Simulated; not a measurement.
A made-up structure of CH₄AlNS, singlet:

N1  (0.152, 0.219, -1.303)
C2  (-0.762, 0.749, -0.555)
S3  (-0.530, 1.338, 1.068)
Al4  (0.420, -0.722, 0.819)
H5  (1.097, 0.474, -0.991)
H6  (-1.791, 0.688, -0.916)
H7  (-0.683, 2.192, 2.115)
H8  (1.995, -0.820, 0.889)
(Å)

It is relaxed with PBE-D4/def2-SVP and then PBE0-D4/def2-TZVP. Atoms count as bonded within 1.22 times the sum of their covalent radii (H–H: 0.88 Å). The end point is not checked to be a true minimum.

Question: Does its bonding change? (Judge from chemistry; the calculation decides.)

Answer: The calculation gives: Yes. Formed: none; broken: C2–Al4, S3–Al4.

Where it ends: The first stage lowers the energy by 3.53 eV in 33 steps. It ends as CH₄AlNS ([AlH][NH][CH][SH]):
```xyz
8
angstrom
N 0.3037 0.3356 -0.1221
C -0.8833 0.7519 0.0726
S -1.4498 2.2655 0.6800
Al 0.6989 -1.6778 -0.5990
H 1.0536 0.9846 0.0978
H -1.6963 0.0625 -0.1689
H -0.2438 2.8113 0.9196
H 2.1135 -1.4156 0.2461
```

Labels in which every atom is bracketed show which atoms are joined, not bond orders.

For scale, one of the runs: PBE0-D4/def2-TZVP relaxation, 160 basis functions, launched by `dft run in.yaml --threads 2 --pin off --events-out ev --progress --plain --max-ram 4352MiB`. The run took about 57 s on 2 CPU threads of an Arm Neoverse V2 (shared host).
